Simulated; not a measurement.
The radon ion Rn2.5+, 83.5 electrons, occupied as [Hg] 6p(up 1.75, down 1.75) (fractional occupations, a model configuration). Method: scalar-relativistic Kohn-Sham, PBE, spin-polarised, spherical densities, point nucleus; computed with a radial shooting solver on a logarithmic mesh with Libxc functionals.

Normalised radial functions P(r) = r R(r), r in bohr:

```
   r/bohr * 5d (the largest magnitude, 1.1, reaches the edge; | marks zero)
0.0007818                             *
0.0009101                             *
 0.001059                             *
 0.001224                             *
 0.001424                             *
 0.001645                             *
 0.001915                             *
  0.00223                             *
 0.002575                             *
 0.002998                             *
  0.00349                             *
  0.00403                             *
 0.004692                             *
 0.005462                             *
 0.006308                             *
 0.007343                             *
 0.008481                             *
 0.009873                             *
  0.01149                             *
  0.01327                             *
  0.01545                             |*
  0.01799                             |*
  0.02078                             |*
  0.02419                             |*
  0.02816                             | *
  0.03252                             |  *
  0.03786                             |   *
  0.04372                             |    *
   0.0509                             |     *
  0.05925                             |      *
  0.06843                             |        *
  0.07966                             |         *
  0.09274                             |         *
   0.1071                             |         *
   0.1247                             |       *
    0.144                             |    *
   0.1676                             |*
   0.1952                         *   |
   0.2254                    *        |
   0.2624                *            |
   0.3054              *              |
   0.3528                *            |
   0.4107                     *       |
   0.4781                             *
   0.5521                             |       *
   0.6428                             |                *
   0.7423                             |                      *
   0.8642                             |                          *
    1.006                             |                          *
    1.162                             |                       *
    1.353                             |                   *
    1.575                             |             *
    1.819                             |         *
    2.117                             |     *
    2.465                             |  *
    2.846                             |*
    3.314                             |*
    3.827                             *
    4.455                             *
    5.186                             *
     5.99                             *
    6.973                             *
```

5d: eigenvalue -71.620 eV, 2 radial nodes at r = 0.171, 0.480 bohr, <r> = 1.07 bohr, 90 % of the charge inside 1.58 bohr.

Run time: the calculation behind this took 0.25 s of wall time on one thread (processor not recorded).
